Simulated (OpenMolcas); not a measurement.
**Ionisation energies of thorium**

| Item | Value |
| --- | --- |
| Program | OpenMolcas 26.06 |
| Basis | ANO-RCC-VDZP [8s7p5d3f1g] |
| Scalar Hamiltonian | DKH2, point nucleus |
| Spin-orbit coupling | state interaction with AMFI integrals over the reference wave functions, term energies averaged over their components |

Active shells in each charge state: the valence d, s shells, with orbitals averaged over the low states. Where CASPT2's correlated closed shells are named, they are those of the first ion.

A. CASSCF
B. SS-CASPT2, IPEA 0.25 Eh, imaginary shift 0.1 Eh (closed shells correlated: 6s 6p)
C. SS-CASPT2, IPEA 0.25 Eh, imaginary shift 0.1 Eh (closed shells correlated: 5d 6s 6p)
D. SS-CASPT2, IPEA 0 Eh, imaginary shift 0.1 Eh (closed shells correlated: 6s 6p)

Energies in eV between the lowest computed levels, named as in B; reference values from the NIST Atomic Spectra Database with their kind.

```json
{"From": "Th 6d² 7s² ³F₂", "To": "Th+ 6d² 7s ²D_3/2(1)", "A": "4.952", "B": "5.956", "C": "5.992", "D": "6.143", "Spin-orbit share in B": "-0.020", "Reference": "6.307 (measured)"}
```

Other lowest levels: A, Th 6d² 7s² ³F₂ to 6d² 7s ⁴F_3/2.

Error against the reference values, in %:

| From | Reference | A | B | C | D |
| --- | --- | --- | --- | --- | --- |
| Th | measured | -21.5 | -5.6 | -5.0 | -2.6 |

Absolute error against the one measured value: A 1.35 eV, B 0.35 eV, C 0.31 eV, D 0.16 eV. D lies closest.

The lowest level within the active space need not be the ion's true ground level.

The OpenMolcas run behind this needed 2 min on one thread (processor not recorded).
